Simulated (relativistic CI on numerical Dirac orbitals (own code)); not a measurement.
Calculated levels, Fm XCII

Calculated at this level of theory: Dirac-Coulomb-Breit CI, separate exchange-only KLI orbitals for each configuration, model QED, unscaled Slater integrals (own radial code, finite nucleus).

Configurations in the expansion (outside the closed core 1s2): 2s2 2p5, 2s 2p6, 2s2 2p4 3s, 2s2 2p4 3p, 2s2 2p4 3d, 2p6 3s, 2p6 3p, 2p6 3d, 2s 2p5 3s, 2s 2p5 3p, 2s 2p5 3d, 2s2 2p4 4s, 2s2 2p4 4p, 2s2 2p4 4d, 2s2 2p4 4f, 2s2 2p3 3s2. Levels of other configurations are missing.

The lowest level is 2s2 2p5 2P°_3/2, with 100 % of that term; Hund's rules for 2s2 2p5 give 2P° with J = 3/2, in agreement.

```csv
No.,Configuration,Term,J,E (eV),%,Lifetime (s),jj configuration (%)
1,2s2 2p5,2P°,3/2,0.0,100,,2p3/2^3 (100)
2,2s2 2p5,2P°,1/2,5969.6,100,5.56e-13,2p1/2 2p3/2^4 (100)
3,2s 2p6,2S,1/2,6760.2,100,2.04e-15,2s (100)
4,2p4(3P) 3s,4P,5/2,15235.0,67,5.23e-15,2p3/2^2 3s (100)
5,2p4(3P) 3s,2P,3/2,15252.4,56,8.77e-16,2p3/2^2 3s (100)
6,2p4(1S) 3s,2S,1/2,15339.9,66,1.75e-15,2p3/2^2 3s (100)
7,2p4(3P) 3p,2D°,5/2,15461.9,37,9.49e-14,2p3/2^2 3p1/2 (100)
8,2p4(3P) 3p,4P°,3/2,15462.9,30,2.29e-13,2p3/2^2 3p1/2 (100)
9,2p4(1S) 3p,2P°,1/2,15560.1,74,1.20e-13,2p3/2^2 3p1/2 (100)
10,2p4(3P) 3p,4D°,7/2,17168.5,67,2.46e-14,2p3/2^2 3p3/2 (100)
11,2p4(3P) 3p,2D°,5/2,17169.6,52,2.48e-14,2p3/2^2 3p3/2 (100)
12,2p4(1D) 3p,2P°,1/2,17171.3,51,2.50e-14,2p3/2^2 3p3/2 (100)
13,2p4(3P) 3p,2P°,3/2,17247.4,49,1.93e-14,2p3/2^2 3p3/2 (100)
14,2p4(1S) 3p,2P°,3/2,17289.2,71,2.49e-14,2p3/2^2 3p3/2 (100)
15,2p4(3P) 3d,2F,7/2,17381.5,39,3.82e-14,2p3/2^2 3d3/2 (100)
16,2p4(3P) 3d,4D,3/2,17384.7,31,6.97e-15,2p3/2^2 3d3/2 (100)
17,2p4(3P) 3d,4D,5/2,17384.8,31,1.84e-15,2p3/2^2 3d3/2 (100)
18,2p4(3P) 3d,4P,1/2,17391.5,53,6.48e-16,2p3/2^2 3d3/2 (100)
19,2p4(1S) 3d,2D,3/2,17484.4,70,4.17e-15,2p3/2^2 3d3/2 (100)
20,2p4(3P) 3d,4F,9/2,17734.9,67,1.13e-12,2p3/2^2 3d5/2 (100)
21,2p4(1D) 3d,2F,7/2,17735.7,50,4.31e-13,2p3/2^2 3d5/2 (100)
22,2p4(3P) 3d,2P,1/2,17757.4,65,3.82e-16,2p3/2^2 3d5/2 (100)
23,2p4(3P) 3d,2D,5/2,17791.1,53,1.59e-16,2p3/2^2 3d5/2 (100)
24,2p4(3P) 3d,2P,3/2,17792.0,47,1.42e-16,2p3/2^2 3d5/2 (100)
25,2p4(1S) 3d,2D,5/2,17854.0,70,3.03e-16,2p3/2^2 3d5/2 (100)
26,2p4(3P) 3s,4P,3/2,21238.8,88,1.11e-14,2p1/2 2p3/2^3 3s (100)
27,2p4(3P) 3s,2P,1/2,21253.5,67,1.03e-15,2p1/2 2p3/2^3 3s (100)
28,2p4(1D) 3s,2D,5/2,21254.6,67,5.28e-15,2p1/2 2p3/2^3 3s (100)
29,2p4(1D) 3s,2D,3/2,21266.6,65,1.16e-15,2p1/2 2p3/2^3 3s (100)
30,2p4(3P) 3p,4P°,1/2,21453.3,50,3.05e-13,2p1/2 2p3/2^3 3p1/2 (100)
31,2p4(3P) 3p,4D°,3/2,21458.0,53,1.85e-13,2p1/2 2p3/2^3 3p1/2 (100)
32,2p4(1D) 3p,2F°,5/2,21467.4,52,1.41e-13,2p1/2 2p3/2^3 3p1/2 (100)
33,2p4(1D) 3p,2P°,3/2,21552.5,45,9.52e-14,2p1/2 2p3/2^3 3p1/2 (99)
34,2s 2p5 3s,4P°,5/2,21916.6,100,4.03e-15,2s 2p3/2^3 3s (100)
35,2s 2p5 3s,2P°,3/2,21963.4,72,9.77e-16,2s 2p3/2^3 3s (100)
36,2s 2p5 3s,2P°,1/2,22065.6,88,7.24e-16,2s 2p3/2^3 3s (100)
37,2s 2p5 3s,2P°,3/2,22083.8,82,1.79e-15,2s 2p3/2^3 3s (100)
38,2s 2p5 3p,2D,5/2,22148.2,44,4.43e-16,2s 2p3/2^3 3p1/2 (100)
39,2s 2p5 3p,4P,3/2,22151.1,44,9.47e-16,2s 2p3/2^3 3p1/2 (100)
40,2s 2p5 3p,2P,1/2,22284.0,43,3.75e-16,2s 2p3/2^3 3p1/2 (100)
41,2s 2p5 3p,2D,3/2,22284.2,59,5.20e-16,2s 2p3/2^3 3p1/2 (99)
42,2p4(3P) 4s,4P,5/2,22411.6,67,2.42e-15,2p3/2^2 4s (100)
43,2p4(3P) 4s,2P,3/2,22418.7,55,1.59e-15,2p3/2^2 4s (99)
44,2p4(3P) 4p,2D°,5/2,22503.3,37,2.33e-15,2p3/2^2 4p1/2 (100)
45,2p4(3P) 4p,4P°,3/2,22504.3,30,2.42e-15,2p3/2^2 4p1/2 (100)
```

Energies count from the lowest computed level; ° marks odd parity; lifetimes are radiative, by E1, M1, E2, M2 decay to levels of this space only. Percentages are summed over parent terms; the parents shown are those of the largest component, closed shells are left out there. Filled j subshells are mostly left out of the jj labels.

The mean weight of the leading LS term, summed over parents, in these 45 levels is 60 %, and that of the leading jj configuration (from the same eigenvectors) 100 %, so jj coupling describes them better and the LS labels are nominal.

At this charge energies of transitions that change n are usually good to better than 1 %, and those within a shell (Δn = 0) to a few per cent.

LS names give the leading component of a level, which can be under half, so a name can repeat, a term be missing and a line seem to break the LS rules.

Time and hardware: the run behind this took 0.48 s of wall time on one thread (processor not recorded).
